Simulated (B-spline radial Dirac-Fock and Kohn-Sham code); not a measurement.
# Elastic scattering of 30 keV electrons by the Pa atom

Level of theory: relativistic (Dirac) partial waves in the static field of the Dirac-Fock atom with Furness-McCarthy exchange, without polarisation or absorption potentials; a radial finite-basis atomic code.

Input file task.json (cfg lists n, l and occupation; rrms is the nuclear radius in fm):

```json
{"items": [{
  "Z": 91,
  "q": 0,
  "cfg": [[1, 0, 2], [2, 0, 2], [2, 1, 6], [3, 0, 2], [3, 1, 6], [3, 2, 10], [4, 0, 2], [4, 1, 6], [4, 2, 10], [4, 3, 14], [5, 0, 2], [5, 1, 6], [5, 2, 10], [5, 3, 2], [6, 0, 2], [6, 1, 6], [6, 2, 1], [7, 0, 2]],
  "A": 231,
  "rrms": 5.6995,
  "do": "elastic",
  "energies": [[30000, 0]],
  "theta": [0, 1, 2, 3, 5, 7, 10, 15, 20, 25, 30, 40, 50, 60, 70, 80, 90, 100, 110, 120, 130, 140, 150, 160, 170, 180]
}]}
```

Command: `python xray2_run.py task.json out`

```
θ (°)  dσ/dΩ (Å²/sr)  Sherman function
    0            320             0.000
    1            115             0.000
    2           32.6             0.000
    3           12.4             0.000
    5           2.95             0.000
    7           1.08             0.001
   10          0.367             0.001
   15          0.105            -0.001
   20         0.0447            -0.006
   25         0.0228            -0.010
   30         0.0128            -0.009
   40        0.00501             0.023
   50        0.00242             0.087
   60        0.00136             0.136
   70       0.000877             0.116
   80       0.000634             0.007
   90       0.000510            -0.154
  100       0.000450            -0.303
  110       0.000427            -0.396
  120       0.000424            -0.421
  130       0.000432            -0.394
  140       0.000444            -0.334
  150       0.000458            -0.258
  160       0.000469            -0.174
  170       0.000476            -0.087
  180       0.000479             0.000
```

The total elastic cross section is 0.665 Å², the first transport cross section 0.0112 Å² and the second, weighted with (3/2) sin²θ, 0.0207 Å². The mean deflection is ⟨1 − cos θ⟩ = 0.0169, and 0.42 % of the collisions scatter beyond 90°.

On this grid of angles the cross section has a minimum near 120°.

Values without a named source are computed, but for edge energies of neutral atoms, which are taken from tables.
